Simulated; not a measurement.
Spin states of CH3N, started as methylnitrene (C[N]). Each multiplicity (1, 3) was relaxed separately, from its own PBE0/def2-TZVP geometry; the singlet's starting geometry (C3v):

```xyz
5

C     -0.0412     0.0029    -0.0004
N      1.3484    -0.1247     0.0325
H     -0.4919    -0.7377    -0.6805
H     -0.4786    -0.1471     0.9993
H     -0.3367     1.0065    -0.3508
```

Charge 0. Energies are electronic, without zero-point terms. Only these multiplicities were tried. The multiplicity alone is fixed; the spatial state is the one that the search reached.

Q: What spin state does frozen-core CCSD(T)/def2-TZVP (restricted for the singlet, unrestricted otherwise) prefer here?

A: The singlet ends lowest, but as another isomer: during the relaxation one H moved from C to N, giving methanimine, H2C=NH. The triplet stayed methylnitrene and lies 53.0 kcal/mol above it. This is an energy difference between two isomers, not the singlet–triplet gap of methylnitrene, whose own ground state is the triplet.

| state | ΔE (kcal/mol) | <S²> of the reference | point group | bonding | Hessian |
|---|---|---|---|---|---|
| singlet | 0.0 | 0.00 | Cs | rearranged to H2C=NH | minimum |
| triplet | 53.0 | 2.02 | C3v | H3C–N, as at the start | minimum |

- singlet: Bond lengths (Å): C1–N2 1.277, C1–H3 1.091, C1–H4 1.095, N2–H5 1.025; angles (°): N2–C1–H3 118.7, N2–C1–H4 124.6, H3–C1–H4 116.7, C1–N2–H5 109.9.
- triplet: Bonds (Å): C1–N2 1.425, C1–H3 1.100, C1–H4 1.100, C1–H5 1.100; angles (°): N2–C1–H3 110.4, N2–C1–H4 110.4, N2–C1–H5 110.4, H3–C1–H4 108.5, H3–C1–H5 108.5, H4–C1–H5 108.5.

singlet: The log notes that the restricted HF determinant, a minimum among restricted ones, is lowered by spin polarisation, as is common in HF with low-lying triplets, stretched bonds or diradicals.
